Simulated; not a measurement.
Program: an electronic-structure code. Geometries: PBE0-D4/def2-TZVP. ΔE: electronic, gas phase. CCSD(T)/CBS is the MP2 limit (def2-TZVPP, def2-QZVPP) plus CCSD(T) − MP2 in def2-TZVPP, frozen cores. This one scheme is used for every species. Functionals use def2-TZVPP. B3LYP here is the variant with VWN-RPA as its local correlation; programs differ in this. Each species was taken in one conformer, which may not be the lowest.

`NC1N=C1[SiH3]` + H₂ → `[SiH3]C1=NC1` + NH₃  (hydrogenolysis of a C–N bond)

Task: Is it downhill or uphill in electronic energy at CCSD(T)/CBS, and by how much? (Best estimate.)

Result: The calculation gave: Downhill: ΔE = -0.70 eV.

Task: What do these levels give: B3LYP-D4, ωB97X-V, r2SCAN, PBE0, B3LYP, CCSD/def2-TZVPP? (An estimate is asked.)

Result: Computed: B3LYP-D4 -0.66, ωB97X-V -0.66, r2SCAN -0.65, PBE0 -0.69, B3LYP -0.74, CCSD/def2-TZVPP -0.75 eV.

Largest T1 diagnostic among the species: 0.012.

The D4 term adds +0.08 eV with B3LYP and +0.04 eV with PBE0; it sums over pairs of atoms, weighted by their polarisabilities, and B3LYP, whose exchange is more repulsive, gets the larger term. In def2-TZVPP, CCSD(T) changes the Hartree–Fock value by +0.15 eV (the triples alone add +0.05 eV) and MP2 changes it by +0.18 eV. From PBE to PBE0 (25 % exact exchange), in def2-TZVPP and without D4, ΔE moves by −0.05 eV.

Wall times of runs on species here (2 to 11 atoms): PBE0-D4/def2-TZVPP single point (4 runs), 0.05 to 1.9 s each; MP2/def2-QZVPP single point (2 runs), 14 to 17 s each. They ran on 2 to 4 threads of various AMD EPYC, Arm Neoverse and Intel Xeon processors (where recorded). Some hosts were shared with other jobs. The program was a development build.
